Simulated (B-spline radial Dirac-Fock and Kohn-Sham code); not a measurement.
Calculated with an atomic code on a B-spline grid, using independent-particle radiative and Coulomb Auger rates from relativistic LDA hole-state orbitals, with Dirac-Fock energies. Free neutral atoms.

Q: Order these holes by natural width, smallest first.
A. Np L2 (2p1/2)
B. Rn M5 (3d5/2)
C. Ge K (1s)
D. Ra K (1s)
E. Rf M4 (3d3/2)

A: C (1.88 eV), B (3.07 eV), E (5.43 eV), A (8.76 eV), D (77.8 eV).

Q: Order these holes by fluorescence yield, smallest first.
A. Sm L3 (2p3/2)
B. Ho M5 (3d5/2)
C. Ba K (1s)
D. Co L2 (2p1/2)
E. Xe M5 (3d5/2)

A: E (0.000387), D (0.00668), B (0.0106), A (0.150), C (0.901).
